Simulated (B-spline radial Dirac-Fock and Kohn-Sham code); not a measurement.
# Two-hole binding energies of Sg⁸³⁺

System: Sg⁸³⁺, configuration [Ar] 3d5 (predicted ground configuration).

These are calculated numbers from a radial finite-basis atomic code; the model is Dirac-Fock ΔSCF + Breit + QED. U is the two-hole binding energy less the two single-hole energies, the effective repulsion of the holes after relaxation. Each two-hole energy is an average over J within one jj subconfiguration.

| holes | E(a) (eV) | E(b) (eV) | E(ab) (eV) | U (eV) |
| --- | --- | --- | --- | --- |
| 1s⁻¹ 3p1/2⁻¹ | 172008.0 | 14700.7 | 187087.2 | 378.4 |
| 2s⁻² | 39870.8 | 39870.8 | 80281.5 | 539.9 |
| 2s⁻¹ 2p1/2⁻¹ | 39870.8 | 38897.7 | ? | ? |
| 2p1/2⁻² | 38897.7 | 38897.7 | 78501.8 | 706.4 |
| 2s⁻¹ 2p3/2⁻¹ | 39870.8 | 30942.1 | 71270.7 | 457.8 |
| 2p1/2⁻¹ 2p3/2⁻¹ | 38897.7 | 30942.1 | 70378.7 | 539.0 |
| 2p3/2⁻² | 30942.1 | 30942.1 | 62373.6 | 489.5 |
| 2s⁻¹ 3p1/2⁻¹ | 39870.8 | 14700.7 | 54861.7 | 290.1 |
| 2s⁻¹ 3p3/2⁻¹ | 39870.8 | 12624.1 | 52745.3 | 250.4 |
| 2p3/2⁻¹ 3s⁻¹ | 30942.1 | 15115.0 | 46320.7 | 263.6 |
| 2p3/2⁻¹ 3p1/2⁻¹ | 30942.1 | 14700.7 | 45927.4 | 284.6 |
| 3p1/2⁻² | 14700.7 | 14700.7 | 29631.2 | 229.7 |
| 3p1/2⁻¹ 3p3/2⁻¹ | 14700.7 | 12624.1 | 27522.9 | 198.1 |
| 3p3/2⁻² | 12624.1 | 12624.1 | 25435.4 | 187.3 |

Task: Give the missing two-hole energy and U.

Result: E(ab) = 79303.5 eV and U = 535.0 eV.
